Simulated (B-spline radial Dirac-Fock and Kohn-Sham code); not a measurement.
Compton profile of Th⁺

System: Th⁺, configuration [Rn] 6d1 7s2.

Method: the impulse approximation on relativistic Hartree-Fock (Dirac-Fock) wave functions, averaged over the configuration. Computed with a radial B-spline solver. pz is in atomic units of momentum; subshell profiles are per electron, for a selection of subshells; open shells are spread over both j values by their weights.

```csv
pz,J total,J 4f5/2,J 6s1/2,J 6d3/2,J 7s1/2
0.2,12.06,0.0493,0.540,0.482,1.00
0.3,11.12,0.0493,0.496,0.479,0.595
0.4,10.34,0.0493,0.440,0.471,0.303
0.5,9.768,0.0493,0.378,0.450,0.155
0.6,9.321,0.0493,0.315,0.417,0.104
0.8,8.466,0.0493,0.202,0.318,0.0954
1,7.561,0.0493,0.121,0.211,0.0758
1.2,6.757,0.0493,0.0752,0.126,0.0446
1.4,6.145,0.0493,0.0556,0.0690,0.0221
1.6,5.706,0.0493,0.0503,0.0362,0.0114
1.8,5.378,0.0493,0.0499,0.0193,0.00803
2,5.101,0.0493,0.0490,0.0117,0.00749
2.5,4.449,0.0493,0.0365,0.00806,0.00663
3,3.812,0.0491,0.0198,0.00771,0.00391
4,2.888,0.0482,0.00607,0.00402,0.000957
5,2.406,0.0460,0.00545,0.00134,0.000768
7,1.773,0.0374,0.00222,0.000492,0.000334
10,1.052,0.0213,0.000629,0.000304,8.72e-05
15,0.5188,0.00605,0.000268,4.32e-05,3.78e-05
20,0.2965,0.00156,6.38e-05,3.33e-05,8.86e-06
30,0.1188,0.000121,4.15e-05,1.51e-05,5.75e-06
40,0.05686,1.30e-05,1.02e-05,4.14e-06,1.42e-06
60,0.01861,< 1e-6,1.80e-06,< 1e-6,< 1e-6
100,0.004330,< 1e-6,1.05e-06,< 1e-6,< 1e-6
```

Q: What is the peak value J(0), and which subshell contributes most to it?

A: J(0) = 13.24. The 7s1/2 subshell gives the largest part, 23 %.

Mean momentum ⟨p⟩ by subshell (a.u.): 1s1/2 107, 2s1/2 38.0, 2p1/2 49.4, 2p3/2 40.3, 3s1/2 18.9, 3p1/2 22.5, 3p3/2 19.8, 3d3/2 23.8, 3d5/2 22.9, 4s1/2 10.1, 4p1/2 11.3, 4p3/2 10.2, 4d3/2 11.4, 4d5/2 11.1, 4f5/2 12.0, 4f7/2 11.9, 5s1/2 4.91, 5p1/2 5.27, 5p3/2 4.76, 5d3/2 4.78, 5d5/2 4.62, 6s1/2 2.12, 6p1/2 2.15, 6p3/2 1.88, 6d3/2 1.46, 6d5/2 1.40, 7s1/2 0.740.
